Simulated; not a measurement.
A set of 12 reactions (redistribution), with CCSD(T)/CBS values in kJ/mol:

| reaction | ΔE |
| --- | --- |
| `[OH][In]([SH])[Br]` + `C[SiH2][GaH2]` → `[CH3][In]([OH])[Br]` + `S[SiH2][GaH2]` | 29.0 |
| `B[Si](F)(F)F` + `S[SiH2]C[SeH]` → `F[Si](F)(F)[SeH]` + `BC[SiH2]S` | -149.4 |
| `[ZnH][O][SiH2]Br` + `BOCF` → `BO[SiH2]Br` + `FC[O][ZnH]` | 26.7 |
| `CO[SiH](O)O[SiH3]` + `C[O][Mg][Br]` → `CO[SiH](Br)O[SiH3]` + `C[O][Mg][OH]` | 99.9 |
| `O=[CH][AlH][OH]` + `C=COB(O)O` → `C=C[O][AlH][OH]` + `O=CB(O)O` | -47.5 |
| `C[CH2][Sn][NH2]` + `O[SiH](F)[SiH2]F` → `C[CH2][Sn][F]` + `N[SiH2][SiH](O)F` | 21.7 |
| `[CH3][Al]([CH3])[TeH]` + `O=[CH][SnH3]` → `[CH3][Al]([CH3])[SnH3]` + `O=C[TeH]` | 57.5 |
| `[SiH3]B[CH2][SnH3]` + `C[NH][InH2]` → `C[NH][SnH3]` + `[SiH3]B[CH2][InH2]` | 6.2 |
| `O[SiH2][Si](O)(F)F` + `[SiH3]P[SiH3]` → `O[Si](F)(F)[SiH3]` + `O[SiH2]P[SiH3]` | -13.2 |
| `B[Se]CF` + `C[SiH](Cl)[SiH2][AlH2]` → `FC[Se][AlH2]` + `B[SiH2][SiH](C)Cl` | 23.5 |
| `N[Si](O)(F)Cl` + `O[SiH2]CBr` → `N[Si](O)(F)Br` + `O[SiH2]CCl` | 19.8 |
| `COBC=O` + `[GeH3][GeH3]` → `O=C[BH][GeH3]` + `C[O][GeH3]` | 167.1 |

Isolated molecules relaxed with PBE0-D4/def2-TZVP; ΔE leaves out vibrations. CCSD(T)/CBS adds triple-zeta CCSD(T) − MP2 to the extrapolated MP2 energy (def2 sets, frozen cores). This one scheme is used for every species. DFT in def2-TZVPP. B3LYP here is the variant with VWN-RPA as its local correlation; programs differ in this. def2 core potentials past Kr. For Br, Ga, Ge, In, Mg, Se, Sn, Te outer-core shells are correlated without core-valence functions, which leaves a few kJ/mol of doubt a bond. Scalar relativity is left out up to krypton. One conformer a species, not always the lowest. Close contacts that the SMILES don't draw, and that count in the energies: Al···Cl 2.52 Å in `C[SiH](Cl)[SiH2][AlH2]`; Al···F 2.01 Å in `FC[Se][AlH2]`; Cl···B 2.25 Å in `B[SiH2][SiH](C)Cl`.

Question: Give the mean, mean absolute and largest difference (level minus CCSD(T)/CBS, kJ/mol) for: PBE-D4, B3LYP-D4, ωB97X-V, ωB97M-V, B2PLYP, PBE, MP2/def2-TZVPP, SCS-MP2/def2-TZVPP, HF/def2-QZVPP, MP2/def2-QZVPP, SCS-MP2/def2-QZVPP, HF/CBS(def2), MP2/CBS(def2), CCSD/CBS(def2). (Estimate.)

Answer: the program gave:
| level | mean | mean absolute | largest |
| --- | --- | --- | --- |
| PBE-D4 | -3.3 | 5.9 | -19.4 |
| B3LYP-D4 | 0.5 | 3.6 | -8.8 |
| ωB97X-V | 0.3 | 2.8 | -8.7 |
| ωB97M-V | -0.4 | 3.5 | -7.3 |
| B2PLYP | 1.3 | 2.7 | 8.2 |
| PBE | -2.5 | 5.6 | -20.0 |
| MP2/def2-TZVPP | 0.1 | 2.6 | 6.9 |
| SCS-MP2/def2-TZVPP | 1.8 | 2.6 | 5.9 |
| HF/def2-QZVPP | 9.9 | 10.4 | 34.6 |
| MP2/def2-QZVPP | -1.2 | 2.8 | -6.0 |
| SCS-MP2/def2-QZVPP | 0.6 | 2.0 | 3.4 |
| HF/CBS(def2) | 9.9 | 10.3 | 34.6 |
| MP2/CBS(def2) | -2.1 | 3.1 | -7.7 |
| CCSD/CBS(def2) | 1.5 | 1.6 | 4.3 |

The largest T1 diagnostic in the set is 0.018, for `O=C[BH][GeH3]` (customary mark 0.02).

CCSD(T)/CBS is a level of theory with its own doubt, and the functionals carry their triple-zeta basis error, so these figures describe this set and don't rank the functionals.

Wall-clock times of runs on species here (5 to 14 atoms): PBE-D4/def2-TZVPP single point (48 runs), 1.4 to 8 s each on 2 to 4 threads, plus one NVIDIA H100 GPU for 2 of the runs; B3LYP-D4/def2-TZVPP single point (48 runs), 1.7 to 10 s each on 2 to 4 threads, plus one NVIDIA H100 GPU for 2 of the runs; B97M-V/def2-TZVPP single point (35 runs), 4.3 to 16 s each on 2 to 4 threads; CCSD(T)/def2-QZVPP single point (5 runs), 6.5 to 18 s each on one NVIDIA H100 GPU, with 2 threads; PBE0-D4/def2-TZVP relaxation (48 runs), 9 s to 2.5 min each on 2 to 4 threads, plus one NVIDIA H100 GPU for 5 of the runs; PBE0-D4/def2-TZVP vibrational analysis (35 runs), 34 s to 4.7 min each on 2 to 4 threads, plus one NVIDIA H100 GPU for 2 of the runs. They ran on various AMD EPYC, Arm Neoverse and Intel Xeon processors (where recorded). Some hosts and some GPUs were shared, so the times are rough. The program was a development build.
